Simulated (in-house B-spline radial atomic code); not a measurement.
The outermost shell (largest non-relativistic mean radius) with and without relativity; Dirac values are averaged over j. Computed with a radial B-spline atomic code at the basis-set limit: non-relativistic Hartree-Fock and Dirac-Hartree-Fock, averages of the configuration (point nuclei without relativity, finite nuclei with it).

For ions that NIST doesn't list, the configuration is carried over from the isoelectronic series.

| ion | configuration | outermost shell | radius non-relativistic (bohr) | radius Dirac (bohr) | radius change (%) | level non-relativistic (eV) | level Dirac (eV) | spin-orbit splitting (eV) |
| --- | --- | --- | --- | --- | --- | --- | --- | --- |
| Am4+ | [Rn] 5f5 | 6p | 1.7195 | 1.6259 | -5.4432 | -65.167 | -69.309 | 13.272 |
| Cm4+ | [Rn] 5f6 | ? | ? | ? | ? | ? | ? | ? |
| Bk4+ | [Rn] 5f7 | 6p | 1.6703 | 1.5693 | -6.0485 | -67.147 | -72.138 | 15.176 |
| Cf4+ | [Rn] 5f8 | 6p | 1.6478 | 1.5433 | -6.3448 | -68.081 | -73.507 | 16.19 |
| Es4+ | [Rn] 5f9 | 6p | 1.6264 | 1.5184 | -6.6389 | -68.985 | -74.853 | 17.252 |
| Fm4+ | [Rn] 5f10 | 6p | 1.6061 | 1.4947 | -6.932 | -69.860 | -76.183 | 18.363 |
| Md4+ | [Rn] 5f11 | 6p | 1.5867 | 1.472 | -7.225 | -70.709 | -77.5 | 19.53 |
| No4+ | [Rn] 5f12 | 6p | 1.5681 | 1.4502 | -7.5185 | -71.535 | -78.809 | 20.754 |
| Lr4+ | [Rn] 5f13 | 6p | 1.5503 | 1.4292 | -7.8132 | -72.339 | -80.115 | 22.041 |
| Rf4+ | [Rn] 5f14 | 6p | 1.5333 | 1.4089 | -8.1095 | -73.123 | -81.419 | 23.395 |
| Db4+ | [Rn] 5f14 6d1 | 6d | 1.9145 | 1.9684 | 2.817 | -45.277 | -43.024 | 1.3767 |
| Sg4+ | [Rn] 5f14 6d2 | 6d | 1.8424 | 1.8914 | 2.6609 | -47.510 | -45.172 | 1.6539 |
| Bh4+ | [Rn] 5f14 6d3 | ? | ? | ? | ? | ? | ? | ? |
| Hs4+ | [Rn] 5f14 6d4 | ? | ? | ? | ? | ? | ? | ? |
| Mt4+ | [Rn] 5f14 6d5 | 6d | 1.6627 | 1.7004 | 2.2625 | -54.164 | -51.588 | 2.6081 |
| Ds4+ | [Rn] 5f14 6d5 7s1 | 7s | 2.6781 | 2.1973 | -17.952 | -40.076 | -50.112 | - |

(1) Fill in the row of Cm4+.

(2) Fill in the row of Bh4+.

(3) Fill in the row of Hs4+.

Answers

(1) outermost shell: 6p; radius non-relativistic (bohr): 1.6942; radius Dirac (bohr): 1.5968; radius change (%): -5.7486; level non-relativistic (eV): -66.177; level Dirac (eV): -70.741; spin-orbit splitting (eV): 14.204.

(2) outermost shell: 6d; radius non-relativistic (bohr): 1.7771; radius Dirac (bohr): 1.8218; radius change (%): 2.5164; level non-relativistic (eV): -49.733; level Dirac (eV): -47.314; spin-orbit splitting (eV): 1.9514.

(3) outermost shell: 6d; radius non-relativistic (bohr): 1.7175; radius Dirac (bohr): 1.7584; radius change (%): 2.384; level non-relativistic (eV): -51.950; level Dirac (eV): -49.452; spin-orbit splitting (eV): 2.2692.

Cost: 32 timed runs behind this took 0.1 to 2.2 s of wall time each (median 0.87 s), on one thread (processor not recorded).
